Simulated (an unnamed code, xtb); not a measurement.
Relative energy of two isomers of C5H6S2

Structure X: `S=C1C=CSCC1`, a singlet. Structure Y: `Cc1ccsc1S`, a singlet. Both are isolated molecules in the gas phase, relaxed with PBE0-D3(BJ)/def2-SVP; the shapes shown needn't be the lowest conformers.

X (Å):

```xyz
13

C     0.7519   -0.3130    1.9225
C    -0.4599   -1.0854    1.7978
C    -0.7636   -1.8819    0.7382
C     1.1957   -0.5716   -0.5555
C     1.7888   -0.4791    0.8373
S     1.0456    0.6264    3.2360
S     0.0991   -2.0059   -0.7492
H    -1.1469   -1.0587    2.6470
H    -1.6486   -2.5253    0.7746
H     0.6089    0.3299   -0.7967
H     1.9780   -0.6849   -1.3194
H     2.3580   -1.4012    1.0595
H     2.5003    0.3568    0.8957
```

Y (Å):

```xyz
13

C     1.6625   -0.4428    2.1493
C     0.8917   -0.7234    0.9017
C     0.9769    0.0676   -0.2844
C     0.1752   -0.3838   -1.2987
C     0.0011   -1.7681    0.7434
S    -0.6995   -1.7829   -0.8421
S    -0.3746   -3.0464    1.8898
H     1.3929    0.5406    2.5663
H     1.4605   -1.2089    2.9100
H     2.7453   -0.4271    1.9495
H     1.6184    0.9461   -0.3745
H     0.0580    0.0400   -2.2956
H    -1.4736   -2.4812    2.4451
```

Runs give these differences E(Y) − E(X): GFN2-xTB −6.3 kcal/mol; HF/STO-3G −19.3 kcal/mol (at GFN2-xTB geometries); r2SCAN-D4/def2-SVP −5.2 kcal/mol (at GFN2-xTB geometries).

Problem. Estimate E(Y) − E(X) at the level CCSD(T)/def2-SVP + ΔMP2/def2-TZVPP.

Solution. Calculated at CCSD(T)/def2-SVP + ΔMP2/def2-TZVPP: E(Y) − E(X) = −10.6 kcal/mol, so structure Y lies lower.

The same difference at several levels:

```
                             level              geometry  E(Y) − E(X) (kcal/mol)  departure from the last row (kcal/mol)  job, with rough time for the two
                          GFN2-xTB              GFN2-xTB                      −6.3                                    +4.3                      optimisation
                         HF/STO-3G              GFN2-xTB                     −19.3                                    −8.7              single point, 0.42 s
                r2SCAN-D4/def2-SVP              GFN2-xTB                      −5.2                                    +5.4               single point, 4.1 s
              PBE0-D3(BJ)/def2-SVP  PBE0-D3(BJ)/def2-SVP                      −8.9                                    +1.7                optimisation, 89 s
                       HF/def2-SVP  PBE0-D3(BJ)/def2-SVP                      −7.9                                    +2.7           part of the CCSD(T) run
                      MP2/def2-SVP  PBE0-D3(BJ)/def2-SVP                     −12.3                                    −1.7           part of the CCSD(T) run
                  CCSD(T)/def2-SVP  PBE0-D3(BJ)/def2-SVP                      −8.3                                    +2.3                      single point
CCSD(T)/def2-SVP + ΔMP2/def2-TZVPP  PBE0-D3(BJ)/def2-SVP                     −10.6                                                        single point, 67 s
```

As drawn, Y has 3 C∷C, 2 C∷S, 1 S–H in place of 1 C=S, 2 C–C, 1 C=C, 1 C–S, 1 C–H (∷ is an aromatic bond). Structure X has a 6-membered ring, Y a 5-membered ring (with an aromatic ring).

The levels shown agree on the order. The largest departure from CCSD(T)/def2-SVP + ΔMP2/def2-TZVPP is that of HF/STO-3G, 8.7 kcal/mol. The last row adds to CCSD(T) the change of the MP2 difference between the two basis sets, here −2.3 kcal/mol.

With thermal terms from frequencies at re-optimised GFN2-xTB minima (ideal gas, soft modes damped towards free rotors, one conformer each, 298.15 K, 1 atm): the zero-point term adds −2.7 kcal/mol; ΔH is −12.6 and ΔG −14.1 kcal/mol.

The correlated steps freeze 15 core orbitals. Codes used: unnamed code, xtb 6.7.1; the last row on 4 threads of Arm Neoverse V1 on a shared host.

Wall time of the runs with 13 atoms in the input: unnamed code (10 runs), 0.2 to 74 s each. They ran on 4 threads of Arm Neoverse V1. The times give a sense of scale. The machines were shared, so the times are rough. The unnamed code was a development build.
